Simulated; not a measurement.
Reactions of CH$_{4}$FISi (`FC[SiH2]I`).

Computed with an electronic-structure code on PBE0-D4/def2-TZVP structures; ΔE is electronic, products minus reactants. CCSD(T)/CBS adds triple-zeta CCSD(T) − MP2 to the extrapolated MP2 energy (def2 sets, frozen cores). This one scheme is used for every species, atoms too. No spin–orbit coupling; open shells (•) take unrestricted orbitals. Spin–orbit coupling would lower the free atoms: a little for C, F, Si; strongly for I. def2 core potentials past Kr. For I outer-core shells are correlated without core-valence functions, so the limit isn't a true one: a few kJ/mol of doubt a bond, and 10 to 20 or more in all where bonds break to atoms. One conformer a species, not always the lowest. Close contacts that the SMILES don't draw, and that count in the energies: Al···F 2.01 Å in `FC[SiH2][NH][AlH2]`.

Q: Order these by ΔE at CCSD(T)/CBS, lowest first. (Best estimate.)
A. `FC[SiH2]I` → `FCI` + `[SiH2]`
B. `FC[SiH2]I` + NH₃ → `N[SiH2]I` + fluoromethane
C. `FC[SiH2]I` + H₂S → `FC[SiH2]S` + HI
D. `FC[SiH2]I` + `[NH2][AlH2]` → `FC[SiH2][NH][AlH2]` + HI
E. `FC[SiH2]I` + CH₄ → `CC[SiH2]I` + H–F
F. `FC[SiH2]I` + SiH₄ → `[SiH3]C[SiH2]I` + H–F
G. `FC[SiH2]I` + HCl → `Cl[SiH2]I` + fluoromethane
H. `FC[SiH2]I` → C• + F• + 4 H• + I• + Si•

A: F (-129.9 kJ/mol), G (-113.2 kJ/mol), B (-77.9 kJ/mol), E (-69.0 kJ/mol), D (+5.7 kJ/mol), C (+28.3 kJ/mol), A (+348.9 kJ/mol), H (+2579.7 kJ/mol).

Largest T1 diagnostic: 0.014, for `[SiH2]`.

Wall times of runs on species here (2 to 12 atoms): PBE0-D4/def2-TZVP relaxation (18 runs), 0.6 to 36 s each on 2 to 4 threads; PBE0-D4/def2-TZVP vibrational analysis (14 runs), 0.9 s to 1.8 min each on 2 threads. They ran on various AMD EPYC and Arm Neoverse processors (where recorded). Some hosts were shared, and the program was a development build.
